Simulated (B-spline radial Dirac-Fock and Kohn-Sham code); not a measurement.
**Cf⁸⁴⁺: scattering cross sections and density moments**

System: the Cf⁸⁴⁺ ion, [Ne] 3s2 3p2.

Calculated with a B-spline atomic structure program, using Dirac-Fock orbitals of the configuration average with a finite nucleus.

| Property | Result |
| --- | --- |
| Sum of ⟨r⟩ | 0.9164 bohr |
| Sum of ⟨r²⟩ | 0.09735 bohr² |
| Sum of ⟨1/r⟩ | 569.04 per bohr |
| Langevin diamagnetic susceptibility | -0.0771 × 10⁻⁶ cm³/mol |
| Lamb shielding (α²/3)Σ⟨1/r⟩ | 10100 ppm |

Coherent scattering is the Thomson cross section weighted by f₀², without anomalous dispersion; incoherent scattering is Klein-Nishina weighted by S. The Lamb formula is the non-relativistic shielding expression. Electron correlation is left out. A dash stands where the photon energy is too low for the impulse approximation behind that column.

```
hν (keV)  coherent (b)  incoherent (b)  incoherent per electron (b)
       1         130.3               –                            –
       2         130.2               –                            –
  8.0478         127.6               –                            –
 17.4793         118.4               –                            –
     100         37.34           3.246                        0.232
     200         14.15           3.867                        0.276
     500         3.175           3.503                        0.250
    1000        0.9000           2.775                        0.198
```

Incoherent scattering overtakes coherent scattering between 200 and 500 keV.
